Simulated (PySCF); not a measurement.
## La(III) with different ligands

Computed with PySCF 2.14.0, PBE0, def2-SVP on the ligands, density fitting, scalar-relativistic core potentials, no spin-orbit coupling, vacuum. The metal has def2-SVP with ECP46. Each complex is relaxed within the symmetry of a template of the same shape. Distances are means of the shortest metal–ligand contacts, charges and spins Mulliken's; removal energies are rigid, with the ligand's formal charge and no counterpoise, so too large; for an anion taken off a cation in vacuum most of it is the attraction of opposite charges, and multiply charged cations can part far more cheaply with an electron moved from ligand to metal. Ligands: MeCN acetonitrile.

| complex | point group | M–first ligand (Å) | charge on M (e) | HOMO–LUMO gap (eV) | removal of one first-named ligand (eV) | strongest infrared band, degenerate modes summed (cm⁻¹) | unstable modes (below −25 cm⁻¹) |
| --- | --- | --- | --- | --- | --- | --- | --- |
| [La(HCN)]3+ | C∞v | 2.377 | 2.54 | 7.06 | 4.96 | 2160 | 0 |
| [La(NH3)]3+ | C3v | 2.478 | 2.50 | 7.11 | 4.99 | – | 0 |
| [La(MeCN)]3+ | C3v | 2.290 | 2.39 | 5.53 | 6.56 | – | 0 |
| [La(H2O)]3+ | C2v | 2.335 | 2.58 | 7.30 | 4.48 | 3467 | 0 |
| [La(PH3)]3+ | C3v | 3.053 | 2.36 | 4.46 | 4.80 | – | 0 |
| [La(H2CO)]3+ | C2v | 2.231 | 2.48 | 5.53 | 5.51 | 1584 | 0 |

Task: What does the calculation give for [La(CO)]3+?

Result: point group: C∞v, M–first ligand (Å): 2.739, charge on M (e): 2.68, HOMO–LUMO gap (eV): 7.31, removal of one first-named ligand (eV): 2.39, strongest infrared band, degenerate modes summed (cm⁻¹): 245, unstable modes (below −25 cm⁻¹): 0.
```xyz
3

La    0.0000    0.0000   -0.6935
C     0.0000    0.0000    2.0458
O     0.0000    0.0000    3.1576
```

One start shape was tried for each, so a minimum needn't be the lowest isomer.

Cost: 25 of the runs behind this (PySCF; inputs of 3 to 7 atoms) took 0.1 s to 2 min of wall time each (median 9.4 s), on 2 threads of various Arm Neoverse and Intel Xeon processors. The hosts were shared with other jobs.
